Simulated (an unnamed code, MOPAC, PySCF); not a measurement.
Noncovalent pair: H2O (SMILES O) (first 3 atoms) with C3H6O (SMILES CC(C)=O); geometry from B3LYP-D3(BJ)/def2-TZVP, rigid monomers moved along the line of their centres of mass till H2···O7 is 1.72 Å.
(charge 0, multiplicity 1):
```
atom    x (Å)    y (Å)    z (Å)
----  -------  -------  -------
O     -0.7171   0.5854   0.4508
H     -0.6253  -0.0665   1.1680
H     -0.5881   0.0952  -0.3662
C      0.2708   1.3076   3.3623
C      0.1100  -0.1817   3.5306
C      0.4675  -0.7587   4.8774
O     -0.2938  -0.8948   2.6334
H      1.2158   1.6446   3.7929
H      0.2032   1.5909   2.3144
H     -0.5272   1.8084   3.9188
H      0.1638  -1.8011   4.9356
H      1.5490  -0.6871   5.0231
H      0.0015  -0.1824   5.6796
```

Monomers are frozen at their geometry in the pair; levels with a basis set take the counterpoise correction. Rows marked so take none.

Rows in 3-21G carry no dispersion term and start afresh at each structure. The state that AM1 reach isn't checked.

Codes used: unnamed code (Gaussian basis) for Hartree–Fock, density functionals and correlated methods; MOPAC for AM1 (differences of heats of formation); PySCF for 3-21G rows, the dispersion terms. Each number belongs to the level named beside it.

Question: One of these levels gives -45.0 kJ/mol for the interaction energy. Which one is it?
A) PBE-D3(BJ)/def2-TZVPPD
B) AM1
C) PBE/def2-TZVPPD
D) HF/3-21G (no counterpoise)

Answer: D, HF/3-21G (no counterpoise). The others give 5.3 (AM1), -23.2 (PBE/def2-TZVPPD), -27.5 (PBE-D3(BJ)/def2-TZVPPD)

The unnamed code is a program for electronic structure.
